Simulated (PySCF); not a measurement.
CsF, charge +2, triplet, geometry from GFN2-xTB of the parent state (such geometries of metal compounds can be far from the true shape) (a state made from the parent by changing its charge; the spin is typed, not shown lowest) (core potentials on Cs); HF/def2-TZVP (PySCF).

The PySCF input:
```python
from pyscf import gto, scf

mol = gto.M(
    atom='''
Cs   -0.00000000   -0.00000000   -0.51352531
F     0.00000000    0.00000000    3.13821024
''',
    basis='def2-tzvp',
    ecp={'Cs': 'def2-tzvp'},
    charge=2,
    spin=2,
    verbose=4,
)

mf = scf.ROHF(mol)
mf.kernel()
mf.analyze()
```

It wrote (shortened):

```
PySCF version 2.14.0

[INPUT] verbose = 4
[INPUT] num. atoms = 2
[INPUT] num. electrons = 16
[INPUT] charge = 2
[INPUT] spin (= nelec alpha-beta = 2S) = 2
[INPUT] symmetry False subgroup None
[INPUT] Mole.unit = angstrom
[INPUT] Symbol           X                Y                Z      unit          X                Y                Z       unit  Magmom
[...]
nuclear repulsion = 11.7378034355527
number of shells = 22
number of NR pGTOs = 86
number of NR cGTOs = 60
basis = def2-tzvp
ecp = {'Cs': 'def2-tzvp'}

******** <class 'pyscf.scf.rohf.ROHF'> ********
method = ROHF
initial guess = minao
damping factor = 0
level_shift factor = 0
DIIS = <class 'pyscf.scf.diis.CDIIS'>
diis_start_cycle = 1
diis_space = 8
diis_damp = 0
SCF conv_tol = 1e-09
SCF conv_tol_grad = None
SCF max_cycles = 50
direct_scf = True
direct_scf_tol = 1e-13
num. doubly occ = 7  num. singly occ = 2
Set gradient conv threshold to 3.16228e-05
init E= -115.530812844784
[...]
cycle= 1 E= -118.249840924383  delta_E= -2.72  |g|= 0.862  |ddm|= 1.42
[...]
cycle= 2 E= -116.659679614265  delta_E= 1.59  |g|= 2.37  |ddm|= 1.56

WARN: HOMO -0.229888602860584 >= LUMO -1.02050716562748

cycle= 3 E= -114.693487459287  delta_E= 1.97  |g|= 1.55  |ddm|=    2
[...]
cycle= 4 E= -118.37748082146  delta_E= -3.68  |g|= 0.403  |ddm|= 1.24
[...]
cycle= 5 E= -118.39479408232  delta_E= -0.0173  |g|= 0.301  |ddm|= 0.174
[...]
cycle= 6 E= -118.329858794637  delta_E= 0.0649  |g|= 0.238  |ddm|= 0.618
[...]
cycle= 7 E= -118.371642803697  delta_E= -0.0418  |g|= 0.203  |ddm|= 0.164
[...]
cycle= 8 E= -118.336022869077  delta_E= 0.0356  |g|= 0.229  |ddm|= 0.83
[...]
cycle= 9 E= -118.400546872563  delta_E= -0.0645  |g|= 0.247  |ddm|= 0.397
[...]
cycle= 10 E= -118.403418666196  delta_E= -0.00287  |g|= 0.253  |ddm|= 0.129
[...]
cycle= 11 E= -118.395881188157  delta_E= 0.00754  |g|= 0.216  |ddm|= 0.19
[...]
cycle= 12 E= -118.389987951905  delta_E= 0.00589  |g|= 0.149  |ddm|= 0.0929
[...]
cycle= 13 E= -118.403910352348  delta_E= -0.0139  |g|= 0.0995  |ddm|= 0.0974
[...]
cycle= 14 E= -116.980113645703  delta_E= 1.42  |g|= 1.89  |ddm|= 1.45
[...]
cycle= 15 E= -116.956156341134  delta_E= 0.024  |g|= 1.92  |ddm|= 0.0235
[...]
cycle= 16 E= -117.034820204772  delta_E= -0.0787  |g|= 1.85  |ddm|=  1.2
[...]
cycle= 17 E= -116.910450641653  delta_E= 0.124  |g|= 1.92  |ddm|= 1.23
[...]
cycle= 18 E= -116.900178476964  delta_E= 0.0103  |g|= 1.97  |ddm|= 0.126
[...]
cycle= 19 E= -116.905660938087  delta_E= -0.00548  |g|= 1.99  |ddm|= 0.0587
[...]
cycle= 20 E= -116.975215005927  delta_E= -0.0696  |g|= 1.93  |ddm|= 0.0813
[...]
cycle= 21 E= -117.529896143795  delta_E= -0.555  |g|= 1.46  |ddm|= 0.47
[...]
cycle= 22 E= -118.27148255596  delta_E= -0.742  |g|= 0.232  |ddm|= 0.746
[...]
cycle= 23 E= -118.311852514015  delta_E= -0.0404  |g|= 0.192  |ddm|= 0.108
[...]
cycle= 24 E= -118.388211346695  delta_E= -0.0764  |g|= 0.213  |ddm|= 0.787
[...]
cycle= 25 E= -118.133687982676  delta_E= 0.255  |g|= 0.59  |ddm|= 1.04
[...]
cycle= 26 E= -118.368079097681  delta_E= -0.234  |g|= 0.136  |ddm|= 0.503
[...]
cycle= 27 E= -118.408393793456  delta_E= -0.0403  |g|= 0.165  |ddm|= 0.335
[...]
cycle= 28 E= -118.030433732957  delta_E= 0.378  |g|= 0.968  |ddm|= 0.943
[...]
cycle= 29 E= -117.728415263896  delta_E= 0.302  |g|= 1.37  |ddm|= 0.285
[...]
cycle= 30 E= -117.866397978144  delta_E= -0.138  |g|= 1.18  |ddm|= 0.118
[...]
cycle= 31 E= -117.782281699523  delta_E= 0.0841  |g|=  1.3  |ddm|= 0.0733
[...]
cycle= 32 E= -117.205113496708  delta_E= 0.577  |g|= 1.67  |ddm|= 0.599
[...]
cycle= 33 E= -117.202712240018  delta_E= 0.0024  |g|=  1.7  |ddm|= 0.0249
[...]
cycle= 34 E= -117.993618540739  delta_E= -0.791  |g|= 0.903  |ddm|= 0.702
[...]
cycle= 35 E= -117.108333935086  delta_E= 0.885  |g|= 1.77  |ddm|= 0.775

WARN: HOMO -0.174268314787766 >= LUMO -0.74671025422537

cycle= 36 E= -117.217930366362  delta_E= -0.11  |g|= 0.568  |ddm|= 1.65
[...]
cycle= 37 E= -118.337343778724  delta_E= -1.12  |g|= 0.371  |ddm|= 0.852
[...]
cycle= 38 E= -118.412361554356  delta_E= -0.075  |g|= 0.0832  |ddm|= 0.405
[...]
cycle= 39 E= -116.90856647605  delta_E=  1.5  |g|= 1.95  |ddm|= 1.44
[...]
cycle= 40 E= -116.982732132973  delta_E= -0.0742  |g|= 1.88  |ddm|=  0.1
[...]
cycle= 41 E= -116.963151246825  delta_E= 0.0196  |g|=  1.9  |ddm|= 0.0528
[...]
cycle= 42 E= -116.992109459447  delta_E= -0.029  |g|= 1.86  |ddm|= 0.024
[...]
cycle= 43 E= -116.974736291602  delta_E= 0.0174  |g|= 1.87  |ddm|= 0.046
[...]
cycle= 44 E= -116.986050904759  delta_E= -0.0113  |g|= 1.87  |ddm|= 0.0605
[...]
cycle= 45 E= -116.956073770912  delta_E= 0.03  |g|=  1.9  |ddm|= 0.0953
[...]
cycle= 46 E= -117.091811027603  delta_E= -0.136  |g|=  1.8  |ddm|= 0.245

WARN: HOMO -0.321997601495396 >= LUMO -0.853273405632187

cycle= 47 E= -115.173224544069  delta_E= 1.92  |g|= 2.19  |ddm|=    2
[...]
cycle= 48 E= -118.265823173601  delta_E= -3.09  |g|= 0.439  |ddm|= 1.36
[...]
cycle= 49 E= -118.339667220006  delta_E= -0.0738  |g|= 0.524  |ddm|= 0.698
[...]
cycle= 50 E= -118.356111125514  delta_E= -0.0164  |g|= 0.48  |ddm|= 0.108
SCF not converged.
SCF energy = -118.356111125514
**** SCF Summaries ****
Total Energy =                        -118.356111125514289
Nuclear Repulsion Energy =              11.737803435552722
One-electron Energy =                 -184.312367028350536
Two-electron Energy =                   54.218452467283520
Two-electron Coulomb Energy =           66.462337350275433
DFT Exchange-Correlation Energy =      -12.243884882991914
HOMO-LUMO gap [eV] =                    15.403621207779993
**** MO energy ****
                Roothaan           | alpha              | beta
[...]
WARN: System has nonzero charge 2; the dipole moment is origin-dependent.
Location of origin: [0. 0. 0.]

Dipole moment(X, Y, Z, Debye):  0.00023,  0.00319, 12.49929
```

The run did not converge; its last values are not results.
